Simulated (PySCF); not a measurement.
2,3,3,3-tetrafluoropropene (C₃H₂F₄), SMILES C=C(F)C(F)(F)F. Atoms are numbered in the order given.

```xyz
9

C      1.0793     1.7147     0.0000
C      0.0157     0.9214     0.0000
F     -1.2374     1.3809     0.0000
C      0.0438    -0.5885     0.0000
F     -0.5803    -1.0768     1.0809
F     -0.5803    -1.0768    -1.0809
F      1.3016    -1.0461     0.0000
H      2.0798     1.2851     0.0000
H      0.9564     2.7990     0.0000
```

Coordinates come from a B3LYP-D3(BJ)/def2-SVP optimisation.

Two levels are set side by side: PBE/pcSseg-1 (PySCF) and B3LYP/pcSseg-1 (PySCF). GIAO shifts against CFCl3 (¹⁹F), TMS (¹H), TMS (¹³C) at the same level; non-relativistic, no solvent, atoms listed together averaged. Differences are taken from unrounded values.

```json
[
 {"quantity": "δ(¹³C) of C1 (ppm)", "B3LYP": "104.6", "PBE": "100.5", "PBE minus B3LYP": "-4.0"},
 {"quantity": "δ(¹³C) of C2 (ppm)", "B3LYP": "167.6", "PBE": "166.0", "PBE minus B3LYP": "-1.6"},
 {"quantity": "δ(¹⁹F) of F3 (ppm)", "B3LYP": "-127.3", "PBE": "-132.3", "PBE minus B3LYP": "-5.0"},
 {"quantity": "δ(¹³C) of C4 (ppm)", "B3LYP": "129.8", "PBE": "132.6", "PBE minus B3LYP": "2.8"}
]
```

Rough cost on one machine, each run with all the roots and properties that it gave: B3LYP against PBE within a factor of 2.
